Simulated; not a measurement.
Calculated with an electronic-structure code (gas phase, PBE0-D4/def2-TZVP geometries, no zero-point term in ΔE). CBS: MP2 limit from def2 TZ/QZ plus the TZ coupled-cluster correction, frozen cores. This one scheme is used for every species. Functionals use def2-TZVPP. B3LYP here is the variant with VWN-RPA as its local correlation; programs differ in this. Elements past krypton have def2 core potentials. For Sb outer-core shells are correlated without core-valence functions, which leaves a few kJ/mol of doubt a bond. One conformer a species, not always the lowest.

Consider the ligand exchange at a B–C bond: `FB(F)[CH2][SbH2]` + CH₃OH → `COB(F)F` + `[CH3][SbH2]`.

Is it downhill or uphill in electronic energy at CCSD(T)/CBS, and by how much? (An estimate is asked.)

The program gave: Downhill: ΔE = -1.07 eV.

What do these levels give: B3LYP-D4, r2SCANh-D4, B2PLYP, B3LYP, BHLYP, CCSD(T)/def2-SVP? (Best estimate.)

Computed: B3LYP-D4 -1.11, r2SCANh-D4 -1.10, B2PLYP -1.14, B3LYP -1.15, BHLYP -1.20, CCSD(T)/def2-SVP -1.26 eV.

Largest T1 diagnostic among the species: 0.013.

In def2-TZVPP, CCSD(T) changes the Hartree–Fock value by +0.19 eV (the triples alone add +0.02 eV) and MP2 changes it by +0.20 eV. From PBE to PBE0 (25 % exact exchange), in def2-TZVPP and without D4, ΔE moves by −0.04 eV. The D4 term adds +0.03 eV with B3LYP and +0.02 eV with PBE0; it sums over pairs of atoms, weighted by their polarisabilities, and B3LYP, whose exchange is more repulsive, gets the larger term.

Wall times of runs on species here (6 to 9 atoms): PBE0-D4/def2-TZVPP single point (4 runs), 1.2 to 3.1 s each; B3LYP-D4/def2-TZVPP single point (4 runs), 1.6 to 3.5 s each; PBE0-D4/def2-TZVP relaxation (4 runs), 6 to 45 s each; PBE0-D4/def2-TZVP vibrational analysis (4 runs), 29 s to 2 min each. They ran on 2 to 4 threads (processor not recorded). The program was a development build.
